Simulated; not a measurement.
Ag V, configuration [Ar] 3d10 4s2 4p5 4d7 5d1 (not the ground configuration). Method: scalar-relativistic Kohn-Sham, PBEsol, spin-polarised, spherical densities, finite nucleus; open shells are filled with parallel spins first (spin-orbit coupling, left out, can overturn this in heavy ions); Fermi nuclear charge, rms radius 4.5454 fm; computed with a radial shooting solver on a logarithmic mesh with Libxc functionals.

Normalised radial functions P(r) = r R(r), r in bohr:

r           4d up  4d down
0.004532   0.0001   0.0001
0.006044   0.0003   0.0003
0.008062   0.0006   0.0006
0.01084    0.0013   0.0013
0.01446    0.0028   0.0028
0.01928    0.0062   0.0061
0.02572    0.0131   0.0130
0.0343     0.0271   0.0269
0.04575    0.0538   0.0535
0.06151    0.1034   0.1027
0.08203    0.1826   0.1813
0.1094     0.2953   0.2932
0.1459     0.4254   0.4224
0.1946     0.5230   0.5190
0.2617     0.5016   0.4971
0.349      0.2814   0.2776
0.4655    -0.1366  -0.1386
0.6209    -0.6243  -0.6218
0.8281    -0.9640  -0.9561
1.113     -0.9878  -0.9815
1.485     -0.7310  -0.7341
1.981     -0.3889  -0.3998
2.642     -0.1412  -0.1507
3.523     -0.0317  -0.0349
4.737     -0.0033  -0.0038
6.318     -0.0002  -0.0002
8.426     0.0000  0.0000

4d up: eigenvalue -70.394 eV, 1 radial node at r = 0.428 bohr, <r> = 1.15 bohr, 90 % of the charge inside 1.74 bohr. 4d down: eigenvalue -66.545 eV, 1 radial node at r = 0.427 bohr, <r> = 1.16 bohr, 90 % of the charge inside 1.77 bohr.

The calculation behind this took 0.29 s on one thread (processor not recorded).
